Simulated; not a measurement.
Reactions of C2H7FGe, SMILES `FC[CH2][GeH3]`.

Computed with an electronic-structure code on PBE0-D4/def2-TZVP structures; ΔE is electronic, products minus reactants. CBS: MP2 limit from def2 TZ/QZ plus the TZ coupled-cluster correction, frozen cores. This one scheme is used for every species. Functionals use def2-TZVPP. No spin–orbit coupling; open shells (•) take unrestricted orbitals. For Br, Ge outer-core shells are correlated without core-valence functions, which leaves a few kJ/mol of doubt a bond. Scalar relativity is left out up to krypton. Each species was taken in one conformer, which may not be the lowest.

```json
{"reaction": "`FC[CH2][GeH3]` + NH₃ → `[NH2][GeH3]` + `CCF`", "PBE-D4 (kJ/mol)": "-13", "B2PLYP (kJ/mol)": "-20", "HF/CBS(def2) (kJ/mol)": "-32", "r2SCAN-D4 (kJ/mol)": "-16", "CCSD(T)/CBS(def2) (kJ/mol)": "-13"}
{"reaction": "`FC[CH2][GeH3]` + HBr → `[GeH3][CH2]Br` + fluoromethane", "PBE-D4 (kJ/mol)": "30", "B2PLYP (kJ/mol)": "27", "HF/CBS(def2) (kJ/mol)": "26", "r2SCAN-D4 (kJ/mol)": "32", "CCSD(T)/CBS(def2) (kJ/mol)": "30"}
{"reaction": "`FC[CH2][GeH3]` + `C=N` → `C=[N][GeH3]` + `CCF`", "PBE-D4 (kJ/mol)": "-18", "B2PLYP (kJ/mol)": "-23", "HF/CBS(def2) (kJ/mol)": "-29", "r2SCAN-D4 (kJ/mol)": "-20", "CCSD(T)/CBS(def2) (kJ/mol)": "-15"}
{"reaction": "`FC[CH2][GeH3]` → `[CH2]F`• + `[CH2][GeH3]`•", "PBE-D4 (kJ/mol)": "395", "B2PLYP (kJ/mol)": "385", "HF/CBS(def2) (kJ/mol)": "269", "r2SCAN-D4 (kJ/mol)": "369", "CCSD(T)/CBS(def2) (kJ/mol)": "407"}
{"reaction": "`FC[CH2][GeH3]` + fluoromethane → `FCCCF` + GeH₄", "PBE-D4 (kJ/mol)": "3", "B2PLYP (kJ/mol)": "4", "HF/CBS(def2) (kJ/mol)": "-3", "r2SCAN-D4 (kJ/mol)": "1", "CCSD(T)/CBS(def2) (kJ/mol)": "7"}
{"reaction": "`FC[CH2][GeH3]` + `C=C(F)Cl` → `C=[C](F)[GeH3]` + `FCCCl`", "PBE-D4 (kJ/mol)": "10", "B2PLYP (kJ/mol)": "2", "HF/CBS(def2) (kJ/mol)": "-10", "r2SCAN-D4 (kJ/mol)": "9", "CCSD(T)/CBS(def2) (kJ/mol)": "2"}
{"reaction": "`FC[CH2][GeH3]` → `[CH3][GeH3]` + `[CH]F`", "PBE-D4 (kJ/mol)": "379", "B2PLYP (kJ/mol)": "362", "HF/CBS(def2) (kJ/mol)": "319", "r2SCAN-D4 (kJ/mol)": "384", "CCSD(T)/CBS(def2) (kJ/mol)": "367"}
{"reaction": "`FC[CH2][GeH3]` + NH₃ → `NC[CH2][GeH3]` + H–F", "PBE-D4 (kJ/mol)": "0", "B2PLYP (kJ/mol)": "3", "HF/CBS(def2) (kJ/mol)": "11", "r2SCAN-D4 (kJ/mol)": "5", "CCSD(T)/CBS(def2) (kJ/mol)": "-8"}
{"reaction": "`FC[CH2][GeH3]` + `OB(O)[SiH3]` → `OB([SiH3])OCF` + `[CH3][GeH3]`", "PBE-D4 (kJ/mol)": "11", "B2PLYP (kJ/mol)": "10", "HF/CBS(def2) (kJ/mol)": "3", "r2SCAN-D4 (kJ/mol)": "8", "CCSD(T)/CBS(def2) (kJ/mol)": "15"}
{"reaction": "`FC[CH2][GeH3]` + `CC#CS` → `CC#C[S][GeH3]` + `CCF`", "PBE-D4 (kJ/mol)": "-74", "B2PLYP (kJ/mol)": "-73", "HF/CBS(def2) (kJ/mol)": "-77", "r2SCAN-D4 (kJ/mol)": "-74", "CCSD(T)/CBS(def2) (kJ/mol)": "-68"}
```

Largest T1 diagnostic: 0.018, for `[CH]F`.

Wall times of runs on species here (2 to 13 atoms): PBE-D4/def2-TZVPP single point (24 runs), 0.2 to 3.1 s each on 2 to 4 threads; PBE0-D4/def2-TZVPP single point (24 runs), 0.15 to 3.6 s each on 2 to 4 threads; r2SCAN-D4/def2-TZVPP single point (24 runs), 0.5 to 6 s each on 2 to 4 threads; PBE0-D4/def2-TZVP relaxation (24 runs), 0.76 s to 1.9 min each on 2 to 4 threads; CCSD(T)/def2-TZVPP single point (24 runs), 0.25 s to 3.6 min each on 2 to 4 threads, plus one NVIDIA H100 GPU for one of the runs; PBE0-D4/def2-TZVP vibrational analysis (20 runs), 1.2 s to 2.1 min each on 2 to 4 threads. They ran on various AMD EPYC, Arm Neoverse and Intel Xeon processors (where recorded). Some hosts and some GPUs were shared, so the times are rough. The program was a development build.
